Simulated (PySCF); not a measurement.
# Electron correlation in He (helium, neutral)

1s2, closed-shell 1S. Calculation: PySCF 2.14, in aug-cc-pVTZ-DK (4s3p2d, 23 functions); the spin-free X2C one-electron Hamiltonian (Gaussian nucleus). Frozen: nothing; 2 electrons correlated.

With two correlated electrons CCSD is exact within the correlated space (frozen core and kept virtual orbitals).

```csv
level,correlation energy (mhartree)
CCSD,-39.42
```

Diagnostics: T1 = 0.0017, D1 = 0.0024, largest double amplitude 0.041.

Q: Is a single reference adequate?

A: Yes: T1 lies below 0.03 and no double amplitude reaches 0.07.
